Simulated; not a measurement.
One group Y is varied and pulled off as a radical: Y-Sb(OH)2. Gas-phase values, no solvent. Each species was relaxed from one start; no search for lower structures was made at this level. In the def2 sets, heavy atoms carry core potentials. Strings in code marks are SMILES.

The adiabatic ionisation energy (no zero-point term) from two functionals at the same geometries (B3LYP-D3(BJ)/def2-SVP), both: PBE-D3(BJ)/def2-TZVP and PBE0-D3(BJ)/def2-TZVP.

```tsv
species	PBE-D3(BJ)/def2-TZVP (eV)	PBE0-D3(BJ)/def2-TZVP (eV)
Y = methyl	8.57	8.73
Y = ethyl	8.20	8.38
Y = vinyl (`[Sb]([CH]=C)([OH])[OH]`)	8.51	8.69
Y = phenyl (`[Sb]([OH])([c]1ccccc1)[OH]`)	8.22	8.45
Y = 2,2,2-trifluoroethyl (`FC(F)(F)[CH2][Sb]([OH])[OH]`)	8.88	9.08
Y = but-3-enyl (`[OH][Sb]([CH2]CC=C)[OH]`)	7.90	8.16
```

Over these rows, drawn at random from the members with no instability flagged (it was tested for open shells, ions and some series alone), PBE minus PBE0-D3(BJ): mean -0.20 eV, from -0.26 eV to -0.16 eV.
